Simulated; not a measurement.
Program: an electronic-structure code.

Input file:

```yaml
crystal:
  lattice:
    - [7.67918, 0.0, 0.0]
    - [3.83959, 6.650365, 0.0]
    - [0.0, 0.0, 17.418765]
  atoms:
    - { symbol: H, position: [0.1666667, 0.1666667, 0.0574094] }
    - { symbol: H, position: [0.6666667, 0.1666667, 0.0574094] }
    - { symbol: H, position: [0.1666667, 0.6666667, 0.0574094] }
    - { symbol: H, position: [0.6666667, 0.6666667, 0.0574094] }
    - { symbol: Si, position: [0.1666667, 0.1666667, 0.1435234] }
    - { symbol: Si, position: [0.6666667, 0.1666667, 0.1435234] }
    - { symbol: Si, position: [0.1666667, 0.6666667, 0.1435234] }
    - { symbol: Si, position: [0.6666667, 0.6666667, 0.1435234] }
    - { symbol: Si, position: [-0.1659242, 0.33349629, 0.1879137] }
    - { symbol: Si, position: [0.33131884, 0.33412666, 0.18860126] }
    - { symbol: Si, position: [-0.16666916, 0.83334507, 0.18484634] }
    - { symbol: Si, position: [0.3343274, 0.83248443, 0.18715223] }
    - { symbol: Si, position: [-0.17915852, 0.32898894, 0.32484603] }
    - { symbol: Si, position: [0.36038651, 0.32716252, 0.32605316] }
    - { symbol: Si, position: [-0.16036125, 0.83064303, 0.31933293] }
    - { symbol: Si, position: [0.34988115, 0.81124643, 0.32092215] }
    - { symbol: Si, position: [0.01577519, -0.01057352, 0.36337023] }
    - { symbol: Si, position: [0.5067465, -0.01196967, 0.36454301] }
    - { symbol: Si, position: [0.01435769, 0.48213299, 0.33367966] }
    - { symbol: Si, position: [0.50422673, 0.50039563, 0.38838311] }
    - { symbol: S, position: [0.01907466, -0.01019435, 0.48786596] }
    - { symbol: H, position: [0.19169386, -0.19217153, 0.4909628] }
    - { symbol: H, position: [0.5158866, -0.01552851, 0.45059286] }
basis:
  ecutwfc: 420.0
kpoints:
  mp_grid: { grid: [2, 2, 1] }
hamiltonian:
  xc: pbe
  dispersion: d3bj
  pseudopotentials: { kind: paw, paw: { folder: soft_1 } }
scf:
  occupations: { method: gaussian, width: 0.05 }
  lower_state_search: "off"
  max_iter: 79
neb:
  images: 5
  f_tol: 0.03
  initial_path: linear
  max_iterations: 8
  constraints: [{ sites: [0, 1, 2, 3, 4, 5, 6, 7] }]
  final_atoms:
    - { symbol: H, position: [0.1666667, 0.1666667, 0.0574094] }
    - { symbol: H, position: [0.6666667, 0.1666667, 0.0574094] }
    - { symbol: H, position: [0.1666667, 0.6666667, 0.0574094] }
    - { symbol: H, position: [0.6666667, 0.6666667, 0.0574094] }
    - { symbol: Si, position: [0.1666667, 0.1666667, 0.1435234] }
    - { symbol: Si, position: [0.6666667, 0.1666667, 0.1435234] }
    - { symbol: Si, position: [0.1666667, 0.6666667, 0.1435234] }
    - { symbol: Si, position: [0.6666667, 0.6666667, 0.1435234] }
    - { symbol: Si, position: [-0.1659242, 0.33349629, 0.1879137] }
    - { symbol: Si, position: [0.33131884, 0.33412666, 0.18860126] }
    - { symbol: Si, position: [-0.16666916, 0.83334507, 0.18484634] }
    - { symbol: Si, position: [0.3343274, 0.83248443, 0.18715223] }
    - { symbol: Si, position: [-0.17915852, 0.32898894, 0.32484603] }
    - { symbol: Si, position: [0.36038651, 0.32716252, 0.32605316] }
    - { symbol: Si, position: [-0.16036125, 0.83064303, 0.31933293] }
    - { symbol: Si, position: [0.34988115, 0.81124643, 0.32092215] }
    - { symbol: Si, position: [0.01577519, -0.01057352, 0.36337023] }
    - { symbol: Si, position: [0.5067465, -0.01196967, 0.36454301] }
    - { symbol: Si, position: [0.01435769, 0.48213299, 0.33367966] }
    - { symbol: Si, position: [0.50422673, 0.50039563, 0.38838311] }
    - { symbol: S, position: [0.01907466, -0.01019435, 0.48786596] }
    - { symbol: H, position: [0.19169386, -0.19217153, 0.4909628] }
    - { symbol: H, position: [0.5158866, -0.01552851, 0.45059286] }
  order_check: true
```

Run as:

```bash
$ dft run input.yaml --threads 1 --pin off --max-ram 3072MiB --backend cpu --events-out ev --progress --plain --runs-dir out
```

Problem. What happens when this is run?

Solution. The input was rejected before any iteration.

```
Error: invalid value for `neb.final_atoms`: is identical to crystal.atoms — the two endpoints must differ for a path to exist
```

Cost: the PBE-D3(BJ) path search behind this (23 atoms in its input) lasted 0.02 s of wall time on one thread of Intel Xeon Platinum 8488C (Sapphire Rapids). The host was shared with other jobs. The program was a development build.
